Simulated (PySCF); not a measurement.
Members of one series of related molecules.

All values: B3LYP/def2-SVPD (PySCF) at GFN2-xTB geometries, gas phase, one conformer each. Core orbitals are frozen in the response; Δα² is half the sum of the squared differences of the principal polarisabilities.

Problem. Rank by HOMO energy, lowest first.
A. `C([C@H](/C(F)=C\F)[SiH3])(=O)O`
B. `C(=C/F)(/[C@@H](C=C)[SiH3])F`
C. `C#C[C@@H]([SiH3])/C(F)=C\F`
D. `N#C[C@H]([SiH3])/C(F)=C\F`
E. `N#CC[C@@H]([SiH3])/C(F)=C\F`

Solution. D (-7.61 eV), E (-7.35 eV), A (-7.20 eV), C (-7.06 eV), B (-6.86 eV).

Problem. Rank by dipole moment, lowest first.
A. `[N:1]#[C:2][C@H:3]([SiH3:4])/[C:5]([F:6])=[CH:7]\[F:8]` with C2–C3–C5–F6 60°
B. `[F:1]/[CH:2]=[C:3](/[F:4])[C@H:5]([SiH3:6])[O:7][SiH3:8]` with C2–C3–C5–Si6 80°, C3–C5–O7–Si8 -67°
C. `[O:1]=[CH:2][O:3][C@H:4]([SiH3:5])/[C:6]([F:7])=[CH:8]/[F:9]` with O1–C2–O3–C4 -2°, C2–O3–C4–Si5 17°, O3–C4–C6–F7 -165°
D. `[F:1]/[CH:2]=[C:3](\[F:4])[C@H:5]([SiH3:6])[CH2:7][F:8]` with C2–C3–C5–Si6 -112°, C3–C5–C7–F8 178°
E. `[F:1]/[CH:2]=[C:3](/[F:4])[CH2:5][SiH3:6]` with C2–C3–C5–Si6 101°
F. `[N:1]#[C:2][CH2:3][C@@H:4]([SiH3:5])/[C:6]([F:7])=[CH:8]\[F:9]` with C2–C3–C4–Si5 64°, C3–C4–C6–F7 -52°

Solution. B (0.58 D), E (0.79 D), D (1.51 D), C (3.02 D), F (3.21 D), A (3.86 D).

Problem. Rank by polarisability anisotropy Δα, lowest first.
A. `[O:1]=[CH:2][O:3][C@H:4]([SiH3:5])/[C:6]([F:7])=[CH:8]/[F:9]` with O1–C2–O3–C4 -2°, C2–O3–C4–Si5 17°, O3–C4–C6–F7 -165°
B. `[O:1]=[C:2]([OH:3])[C@@H:4]([SiH3:5])/[C:6]([F:7])=[CH:8]\[F:9]` with O1–C2–O3–H 0°, O1–C2–C4–Si5 77°, C2–C4–C6–F7 93°
C. `[F:1]/[CH:2]=[C:3](/[F:4])[C@H:5]([SiH3:6])[O:7][SiH3:8]` with C2–C3–C5–Si6 80°, C3–C5–O7–Si8 -67°
D. `[CH:1]#[C:2][C@@H:3]([SiH3:4])/[C:5]([F:6])=[CH:7]\[F:8]` with C2–C3–C5–F6 -52°
E. `[F:1]/[CH:2]=[C:3](\[F:4])[C@H:5]([SiH3:6])[CH2:7][F:8]` with C2–C3–C5–Si6 -112°, C3–C5–C7–F8 178°

Solution. C (2.24 Å³), B (2.55 Å³), A (3.29 Å³), E (3.74 Å³), D (4.81 Å³).

All values together:

```tsv
SMILES	change	formula	μ (D)	HOMO (eV)	LUMO (eV)	α (Å³)	Δα (Å³)	electrons	α per electron (Å³)
F/C=C(/F)C[SiH3]	parent	C3H6F2Si	0.79	-6.89	-0.10	9.93	3.66	56	0.177
O=CO[C@H]([SiH3])/C(F)=C/F	H on C replaced by OCHO	C4H6F2O2Si	3.02	-7.22	-1.20	12.29	3.29	78	0.158
N#CC[C@@H]([SiH3])/C(F)=C\F	H on C replaced by CH2CN	C5H7F2NSi	3.21	-7.35	-0.64	13.57	5.00	76	0.179
O=C(O)[C@@H]([SiH3])/C(F)=C\F	H on C replaced by COOH	C4H6F2O2Si	1.54	-7.20	-0.66	12.18	2.55	78	0.156
F/C=C(/F)[C@H]([SiH3])O[SiH3]	H on C replaced by OSiH3	C3H8F2OSi2	0.58	-7.05	-0.62	14.03	2.24	80	0.175
C=C[C@@H]([SiH3])/C(F)=C\F	H on C replaced by vinyl	C5H8F2Si	0.66	-6.86	-0.52	13.56	3.87	70	0.194
N#C[C@H]([SiH3])/C(F)=C\F	H on C replaced by CN	C4H5F2NSi	3.86	-7.61	-0.83	11.84	3.77	68	0.174
C#C[C@@H]([SiH3])/C(F)=C\F	H on C replaced by ethynyl	C5H6F2Si	0.66	-7.06	-0.39	13.00	4.81	68	0.191
F/C=C(\F)[C@H]([SiH3])CF	H on C replaced by CH2F	C4H7F3Si	1.51	-7.19	-0.34	11.77	3.74	72	0.164
F/C=C(\F)[C@H](F)[SiH3]	H on C replaced by F	C3H5F3Si	1.98	-7.21	-0.37	10.03	3.93	64	0.157
```

Conformers: `[F:1]/[CH:2]=[C:3](/[F:4])[CH2:5][SiH3:6]` with C2–C3–C5–Si6 101°; `[O:1]=[CH:2][O:3][C@H:4]([SiH3:5])/[C:6]([F:7])=[CH:8]/[F:9]` with O1–C2–O3–C4 -2°, C2–O3–C4–Si5 17°, O3–C4–C6–F7 -165°; `[N:1]#[C:2][CH2:3][C@@H:4]([SiH3:5])/[C:6]([F:7])=[CH:8]\[F:9]` with C2–C3–C4–Si5 64°, C3–C4–C6–F7 -52°; `[O:1]=[C:2]([OH:3])[C@@H:4]([SiH3:5])/[C:6]([F:7])=[CH:8]\[F:9]` with O1–C2–O3–H 0°, O1–C2–C4–Si5 77°, C2–C4–C6–F7 93°; `[F:1]/[CH:2]=[C:3](/[F:4])[C@H:5]([SiH3:6])[O:7][SiH3:8]` with C2–C3–C5–Si6 80°, C3–C5–O7–Si8 -67°; `[CH2:1]=[CH:2][C@@H:3]([SiH3:4])/[C:5]([F:6])=[CH:7]\[F:8]` with C1–C2–C3–Si4 100°, C2–C3–C5–F6 -53°; `[N:1]#[C:2][C@H:3]([SiH3:4])/[C:5]([F:6])=[CH:7]\[F:8]` with C2–C3–C5–F6 60°; `[CH:1]#[C:2][C@@H:3]([SiH3:4])/[C:5]([F:6])=[CH:7]\[F:8]` with C2–C3–C5–F6 -52°; `[F:1]/[CH:2]=[C:3](\[F:4])[C@H:5]([SiH3:6])[CH2:7][F:8]` with C2–C3–C5–Si6 -112°, C3–C5–C7–F8 178°; `[F:1]/[CH:2]=[C:3](\[F:4])[C@H:5]([F:6])[SiH3:7]` with C2–C3–C5–F6 9°.

Problem. Give the shifts from the parent, `F/C=C(/F)C[SiH3]`.

Solution. 
```
                       SMILES  change in μ (D)  change in HOMO (eV)  change in LUMO (eV)  change in mean α (Å³)
   O=CO[C@H]([SiH3])/C(F)=C/F            +2.23                -0.33                -1.10                  +2.36
  N#CC[C@@H]([SiH3])/C(F)=C\F            +2.42                -0.46                -0.54                  +3.64
O=C(O)[C@@H]([SiH3])/C(F)=C\F            +0.75                -0.31                -0.56                  +2.25
F/C=C(/F)[C@H]([SiH3])O[SiH3]            -0.21                -0.16                -0.52                  +4.10
   C=C[C@@H]([SiH3])/C(F)=C\F            -0.13                +0.03                -0.42                  +3.63
    N#C[C@H]([SiH3])/C(F)=C\F            +3.07                -0.72                -0.73                  +1.91
   C#C[C@@H]([SiH3])/C(F)=C\F            -0.13                -0.17                -0.29                  +3.07
     F/C=C(\F)[C@H]([SiH3])CF            +0.72                -0.30                -0.24                  +1.84
      F/C=C(\F)[C@H](F)[SiH3]            +1.19                -0.32                -0.27                  +0.10
```

Problem. How closely does the mean polarisability follow the number of electrons in this set?

Solution. The correlation coefficient is 0.74; α per electron runs from 0.156 to 0.194 Å³.

Timing: 10 timed runs behind this (TDDFT B3LYP/def2-SVPD; inputs of 12 to 16 atoms) took 37 s to 1.9 min of wall time each (median 69 s), on one thread of Arm Neoverse N1 or Arm Neoverse V2. The hosts were shared with other jobs, which can slow a run.
